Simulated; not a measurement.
Species: the francium ion Fr+. Configuration: [Rn] (the NIST ground configuration). Calculated with a radial shooting solver on a logarithmic mesh with Libxc functionals: scalar-relativistic Kohn-Sham, HCTH/407, spin-unpolarised, spherical densities, finite nucleus; Fermi nuclear charge, rms radius 5.6951 fm.

Local quantities along the radius. ELF = 1/(1 + alpha^2) is the electron localisation function; alpha = (tau - tau_W)/tau_unif compares the Pauli kinetic energy density with that of the uniform gas; s = |grad rho|/(2 (3 pi^2)^(1/3) rho^(4/3)) is the reduced gradient. tau is taken from the large components.

r (bohr)    ELF    alpha       s
0.001641  0.999  0.02732  0.7463
0.002206  0.999  0.03315  0.6821
0.00299   0.998  0.04304  0.6429
0.00402   0.996  0.05995  0.6286
0.005448  0.991  0.09318  0.6380
0.007324  0.975   0.1613  0.6698
0.009926  0.905   0.3234  0.7170
0.01335   0.679   0.6874  0.7367
0.01794   0.388    1.256  0.6273
0.02432   0.367    1.312  0.3793
0.03269   0.604   0.8103  0.2810
0.04431   0.743   0.5885  0.3665
0.05957   0.588   0.8376  0.4727
0.08074   0.350    1.362  0.3445
0.1085    0.568   0.8729  0.2086
0.1459    0.699   0.6560  0.3693
0.1978    0.352    1.356  0.4399
0.2659    0.473    1.055  0.1532
0.3604    0.717   0.6276  0.3296
0.4845    0.453    1.099  0.5598
0.6567    0.398    1.229  0.3590
0.8829    0.664   0.7111  0.4516
1.187     0.435    1.139  0.6607
1.609     0.433    1.145  0.5700
2.163     0.736   0.5982  0.7312
2.931     0.677   0.6904   1.402
3.941     0.279    1.608   2.903
5.341     0.021    6.901   8.796
7.181     0.000    66.69   37.51

On this mesh the ELF has minima near r = 0.021, 0.081, 0.23, 0.56, 1.4 bohr, which separate the shells, and maxima near 0.044 (0.74), 0.15 (0.70), 0.36 (0.72), 0.88 (0.66), 2.5 (0.76).

Timing: the calculation behind this took 0.15 s on one thread (processor not recorded).
